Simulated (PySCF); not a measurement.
## A survey of ¹⁹F NMR shifts

[PySCF: geometry: GFN2-xTB; shielding tensors at PBE0/pcSseg-1 (GIAO); gas phase; equivalent nuclei averaged; a single conformation; non-relativistic]

Shieldings were converted by a linear fit to measured shifts: ¹⁹F: δ = 146.13 − 0.903σ +14.6 on sp3 carbon (rms 6.0 ppm, 223 shifts, 7.0 ppm with the 5 outliers that the fit left out vs CFCl3, solution or neat liquid). Occasional misses reach two or three times the rms, and more in compound classes unlike the fitted ones.

Problem. Give the ¹⁹F shifts of `FC[C@@H]1CC=C[C@@H](CF)O1`, `F[C@@H]1C[SiH2]O[SiH2]1`, `O=COC([SiH3])([SiH3])CCF`, `C[C@@H]1C[C@]12[C@@H](F)CO[C@@H]2F`.

Solution. 
```tsv
compound	environment	δ (ppm)
[F:1][CH2:2][C@@H:3]1[CH2:4][CH:5]=[CH:6][C@@H:7]([CH2:8][F:9])[O:10]1	F9: fluorine on an sp3 carbon	-216.6
[F:1][CH2:2][C@@H:3]1[CH2:4][CH:5]=[CH:6][C@@H:7]([CH2:8][F:9])[O:10]1	F1: fluorine on an sp3 carbon	-233.4
F[C@@H]1C[SiH2]O[SiH2]1	fluorine on an sp3 carbon	-217.9
O=COC([SiH3])([SiH3])CCF	fluorine on an sp3 carbon	-210.9
[CH3:1][C@@H:2]1[CH2:3][C@:4]12[C@@H:5]([F:6])[CH2:7][O:8][C@@H:9]2[F:10]	F10: fluorine on an sp3 carbon	-115.1
[CH3:1][C@@H:2]1[CH2:3][C@:4]12[C@@H:5]([F:6])[CH2:7][O:8][C@@H:9]2[F:10]	F6: fluorine on an sp3 carbon	-172.3
```

Problem. Order these by ¹⁹F shift, lowest first.
A. C/C(=C\O[SiH3])O[SiH2]CF
B. O[Si@@H]1C[C@H](CC(F)(F)F)CO1
C. F[C@@H]1C[SiH2]O[SiH2]1

Solution. A (-279.7 ppm, fluorine on an sp3 carbon), C (-217.9 ppm, fluorine on an sp3 carbon), B (-67.2 ppm, fluorine of a CF3 group).

Run times: 7 timed runs behind this (PBE0/pcSseg-1 NMR shielding; inputs of 13 to 20 atoms) took 18 s to 3.5 min of wall time each (median 48 s), on one thread of various AMD EPYC, Arm Neoverse and Intel Xeon processors (where recorded). Some hosts were shared, so the times are rough.
